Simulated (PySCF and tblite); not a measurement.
The numbers below are computed, except where a source is named.
4 regioisomers of C₅H₈F₄:

```tsv
isomer	SMILES
A	[CH3:1][CH2:2][C:3]([F:4])([F:5])[CH2:6][CH:7]([F:8])[F:9]
B	[CH3:1][C:2]([F:3])([F:4])[CH2:5][C:6]([CH3:7])([F:8])[F:9]
C	[CH3:1][C:2]([F:3])([F:4])[CH2:5][CH2:6][CH:7]([F:8])[F:9]
D	[CH3:1][CH2:2][C:3]([F:4])([F:5])[C:6]([CH3:7])([F:8])[F:9]
```

Protocol: conformer search, at most 7 conformers an isomer, GFN2-xTB geometries, energies PBE0/pcSseg-1 (D3(BJ) added where defined), GIAO shieldings PBE0/pcSseg-1, weights at 298.15 K with GFN2-xTB thermal terms. Programs: PySCF with density fitting and tblite.

(1) What shifts does each isomer give (ppm)?

Unscaled ¹⁹F shifts at such levels can be off by tens of ppm; differences between conformers or isomers are more reliable. Shifts are unscaled: against experiment ¹³C can be off by 15 ppm or more and ¹H by 0.8 ppm. The cap on conformers cut off some of the population, so the set may be incomplete.

Answers

(1) 
A: ¹H (against TMS): 6.37 (H7, 1H), 2.47 (H6, 2H), 1.97 (H2, 2H), 1.19 (H1, 3H). ¹³C (against TMS): 128.6 (C3), 120.8 (C7), 46.6 (C6), 34.5 (C2), 8.7 (C1). ¹⁹F (against CFCl3): -124.5 (F4/F5), -135.1 (F8/F9).

B: ¹H (against TMS): 2.48 (H5, 2H), 1.76 (H1/H7, 6H). ¹³C (against TMS): 127.8 (C2/C6), 51.2 (C5), 26.1 (C1/C7). ¹⁹F (against CFCl3): -108.4 (F3/F4/F8/F9).

C: ¹H (against TMS): 6.34 (H7, 1H), 2.12 (H6, 2H), 1.99 (H5, 2H), 1.68 (H1, 3H). ¹³C (against TMS): 128.7 (C2), 122.5 (C7), 34.9 (C5), 32.2 (C6), 26.8 (C1). ¹⁹F (against CFCl3): -122.8 (F3/F4), -141.8 (F8/F9).

D: ¹H (against TMS): 2.18 (H2, 2H), 1.86 (H7, 3H), 1.25 (H1, 3H). ¹³C (against TMS): 126.7 (C6), 126.4 (C3), 27.7 (C2), 19.4 (C7), 7.4 (C1). ¹⁹F (against CFCl3): -130.5 (F8/F9), -141.4 (F4/F5).

Run time: the run behind this (17 atoms in its input) needed 7.7 min of wall time on one thread of Arm Neoverse V2, with a peak memory of 1.3 GiB. The host was shared with other jobs, which can slow a run.
